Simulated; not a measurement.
Starting geometry of a relaxation: WF5(OH), start shape: pentagonal pyramidal, O at the apex.

```xyz
8

W      0.0028    -0.0005    -0.4123
F      0.5655    -1.7321    -0.6681
F     -1.4881    -1.0837    -0.6713
F     -1.4884     1.0829    -0.6713
F      0.5725     1.7529    -0.6714
F      1.8463    -0.0005    -0.6713
O      0.0028    -0.0005     1.4010
H     -0.0134    -0.0184     2.3647
```
Charge 0, spin multiplicity 3.

Question: Does this structure survive relaxation with PBE0/def2-TZVP with def2 ECPs, unrestricted, and what comes out?

Answer: After 25 energy evaluations the energy has fallen by 221.7 kJ/mol and the intended bonds are there, in a shape that is six-coordinate with largest angles of 152° and 152°, trans F/F, F/F. The end point (Cs): minimum.

Final distances W1–F2 1.838 Å, W1–F3 2.094 Å, W1–F4 2.094 Å, W1–F5 1.837 Å, W1–F6 1.862 Å, W1–O7 1.860 Å; angles at W1 53, 75, 75, 84, 84, 85, 85, 89, 118, 118, 122, 122, 123, 152, 152°.

Another start of this set ends 114.8 kJ/mol lower at this level (six-coordinate with largest angles of 178° and 176°, trans F/F, F/F, F/O; that end against this one: O–W 2.26 against 1.86 Å; F–W 1.84/1.85/1.88/1.91 against 1.84/1.86/2.09 Å; sorted bond angles differing by up to 58°, perhaps another electronic state; Cs). At the end point <S²> = 2.01. Spin–orbit coupling is left out, which matters for heavy atoms. The multiplicity was held at 3. WF5(OH) is a W(VI), d0 compound with a closed-shell singlet ground state, which was not computed here; both end points belong to an excited, ligand-to-metal charge-transfer triplet, and their shapes and long bonds are not those of the ground state. Bonds are judged by distance (1.2 times the sum of covalent radii, 1.32 for bridging hydrogen, 1.5 where pieces are held stiffly; atoms across a flat four-ring of two O, N, S or halogen bridges, and doubly bridged s-block atoms, are not joined).
